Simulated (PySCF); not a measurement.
# Calculated NMR parameters of C[C@@H]1C[SiH2][C@@H](F)[C@@H](F)O1

```
Formula                               : C5H10F2OSi
SMILES                                : C[C@@H]1C[SiH2][C@@H](F)[C@@H](F)O1
InChI                                 : InChI=1S/C5H10F2OSi/c1-3-2-9-5(7)4(6)8-3/h3-5H,2,9H2,1H3/t3-,4+,5-/m1/s1
Point group of the computed structure : C1
Degrees of unsaturation               : 1
Carbon signals                        : 5
Proton signals                        : 8
```

Molfile (atoms numbered from 1):
```
C5H10F2OSi
     RDKit          3D

 19 19  0  0  0  0  0  0  0  0999 V2000
    2.2930   -0.6891    0.7282 C   0  0  0  0  0  0  0  0  0  0  0  0
    1.0266   -0.3275   -0.0166 C   0  0  2  0  0  0  0  0  0  0  0  0
    0.6441    1.1458    0.1393 C   0  0  0  0  0  0  0  0  0  0  0  0
   -1.0527    1.5058   -0.6097 Si  0  0  0  0  0  4  0  0  0  0  0  0
   -2.0236   -0.0177   -0.0018 C   0  0  1  0  0  0  0  0  0  0  0  0
   -3.2378   -0.1908   -0.6318 F   0  0  0  0  0  0  0  0  0  0  0  0
   -1.1769   -1.2694   -0.1868 C   0  0  1  0  0  0  0  0  0  0  0  0
   -0.9628   -1.4525   -1.5336 F   0  0  0  0  0  0  0  0  0  0  0  0
    0.0154   -1.2060    0.4916 O   0  0  0  0  0  0  0  0  0  0  0  0
    2.1656   -0.5093    1.8067 H   0  0  0  0  0  0  0  0  0  0  0  0
    2.5334   -1.7518    0.5806 H   0  0  0  0  0  0  0  0  0  0  0  0
    3.1366   -0.0823    0.3692 H   0  0  0  0  0  0  0  0  0  0  0  0
    1.1626   -0.5524   -1.0887 H   0  0  0  0  0  0  0  0  0  0  0  0
    0.6206    1.4044    1.2125 H   0  0  0  0  0  0  0  0  0  0  0  0
    1.4184    1.7789   -0.3243 H   0  0  0  0  0  0  0  0  0  0  0  0
   -1.0150    1.5585   -2.0986 H   0  0  0  0  0  0  0  0  0  0  0  0
   -1.6555    2.7648   -0.0807 H   0  0  0  0  0  0  0  0  0  0  0  0
   -2.2000    0.0827    1.0851 H   0  0  0  0  0  0  0  0  0  0  0  0
   -1.7141   -2.1600    0.1818 H   0  0  0  0  0  0  0  0  0  0  0  0
  1  2  1  0
  2  3  1  0
  3  4  1  0
  4  5  1  0
  5  6  1  0
  5  7  1  0
  7  8  1  0
  7  9  1  0
  9  2  1  0
  1 10  1  0
  1 11  1  0
  1 12  1  0
  2 13  1  6
  3 14  1  0
  3 15  1  0
  4 16  1  0
  4 17  1  0
  5 18  1  1
  7 19  1  1
M  END
```

PySCF calculation with NMR shieldings at PBE0/pcSseg-1/GIAO and PBE0-D3(BJ)/def2-SVP structure; isolated molecule, rapidly exchanging positions averaged, non-relativistic Hamiltonian, a single conformation.

Scale: ¹H (31.27 ppm) and ¹³C (184.41 ppm) and ²⁹Si (351.99 ppm) vs TMS; ¹⁹F (177.25 ppm) against CFCl3; H2O for ¹⁷O (334.56 ppm) (reference shieldings calculated alike).

| carbon | δC, type | δH (multiplicity) | HMBC from (2–3 bonds) | span of the C tensor (ppm) |
| --- | --- | --- | --- | --- |
| C1 | 26.7, CH3 | 1.30 (d) | H13, H15, H14 | 45 |
| C2 | 64.3, CH | 4.10 (m) | H19, H16, H17, H10/H11/H12, H15, H14 | 67 |
| C3 | 17.0, CH2 | H14 0.70 (m); H15 0.76 (m) | H16, H18, H17, H13, H10/H11/H12 | 45 |
| C5 | 83.8, CH | 4.28 (m) | H19, H16, H17, H15, H14 | 84 |
| C7 | 109.5, CH | 5.87 (m) | H16, H18, H17, H13 | 36 |

Other nuclei:
```tsv
atoms	nucleus	environment	δ (ppm)	σ (ppm)
H16	¹H	hydrogen on a silicon bonded to 2 C, in a 6-membered ring	4.42	26.85
H17	¹H	hydrogen on a silicon bonded to 2 C, in a 6-membered ring	4.24	27.02
F8	¹⁹F	fluorine on an sp3 carbon	-160.5	337.7
F6	¹⁹F	fluorine on an sp3 carbon	-257.0	434.3
Si4	²⁹Si	silicon bonded to 2 C, 2 H, in a 6-membered ring	-47.8	399.8
O9	¹⁷O	ether oxygen	114.3	220.2
```

1. Carbon types of the structure: 3 × CH, 1 × CH2, 1 × CH3, leaving 2 H on heteroatoms.
2. δC 109.5: sp3 CH bonded to F and O; 2 electronegative neighbours deshield it.
3. δC 83.8: sp3 CH bonded to F and Si; pulled downfield by the heteroatom.
4. δC 64.3: sp3 CH bonded to O; the inductive effect lowers its shielding.
5. δC 26.7: methyl carbon; a saturated carbon with 1 carbon neighbour and no heteroatom attached.
6. δH 4.10: hydrogen on an sp3 CH bonded to O; its carbon carries O, which withdraws density.

Splittings by ¹⁹F in the carbon and heteronuclear signals aren't shown, as no couplings were computed. Shifts are as computed. Against solution values, carbons near 30 ppm lie about +2 ppm off and those near 130 ppm about +5 ppm. Of 1211 compounds with measured shifts, 218 miss one by over three times the rms of a fit or turn the order of signals round; such compounds aren't used in these exercises. Unscaled 19F shifts against computed CFCl3 carry errors that often reach 10 to 50 ppm. Experimental scales use liquid or dissolved standards, which lie at an offset from isolated H2O (liquid H2O: subtract about 36 ppm). No couplings were computed; multiplicities are counted from neighbouring protons, with m where these are inequivalent, close in shift, in a saturated or five-membered ring or joined by F or P, and br s for small geminal =CH2 splittings.

Timing: the PBE0/pcSseg-1 NMR shielding run behind this (19 atoms in its input) needed 48 s (wall time) on one thread of Arm Neoverse V1, with a peak memory of 0.98 GiB. The host was shared with other jobs, which can slow a run.
